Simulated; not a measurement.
Numerical settings for neutral dubnium, [Rn] 5f14 6d3 7s2. Calculated with a radial shooting solver on a logarithmic mesh with Libxc functionals: scalar-relativistic Kohn-Sham, r2SCAN, spin-polarised, spherical densities, finite nucleus; open shells are filled with parallel spins first (spin-orbit coupling, left out, can overturn this in heavy ions); meta-GGA in the generalised Kohn-Sham scheme; Fermi nuclear charge, rms radius 5.96 fm (estimated from 0.836 A^(1/3) + 0.57 fm). The defaults (mesh step 0.008 in ln r, mesh end at 40 bohr or more with all orbitals vanishing there, Anderson mixing 0.5 over 9 steps, residual threshold near 1e-9 with the energy settled to 1e-9 hartree or 1e-11 of itself, here a cap of 54 iterations) give E = -39453.163 hartree and 6d at -3.619 eV in 12 iterations. Run on one thread of a shared host, so times are rough (Arm Neoverse V1): 0.36 s of CPU time, 0.36 s wall, 12 iterations on 2440 mesh points. Changes against that run (0 stands for a change within the tolerance of the run):

setting,iterations,converged,E (mhartree),e(6d) (meV),CPU (s)
mesh step in ln r 0.12,2,no,diverged,-,0.01
mesh step in ln r 0.02,12,yes,-0.0454,-0.00275,0.16
mesh step in ln r 0.08,2,no,diverged,-,0.03
mesh end (bohr) 12,12,yes,+0.0431,+4.67,0.34
mesh end (bohr) 1,10,level above zero,+5e+05,+1.02e+06,0.26
residual threshold 0.001,9,yes,+0.0308,-3.29,0.29
residual threshold 0.1,9,yes,+0.0308,-3.29,0.29
mixing 1,11,yes,0,-0.0663,0.33
"linear mixing, mixing 1",11,no,diverged,-,0.72
"linear mixing, mixing 0.05",54,no,+32,-42.6,1.4
mixing history 2,16,yes,-0.00139,+0.188,0.44
iteration cap 8,8,no,+0.0308,-3.29,0.25

Settled on a wrong energy, with an occupied level pushed above zero by the early mesh end: mesh end (bohr) 1 (+500 hartree). Apart from these: no run marked as converged misses the energy by more than 1 mhartree. A mesh that ends early acts as a hard wall.
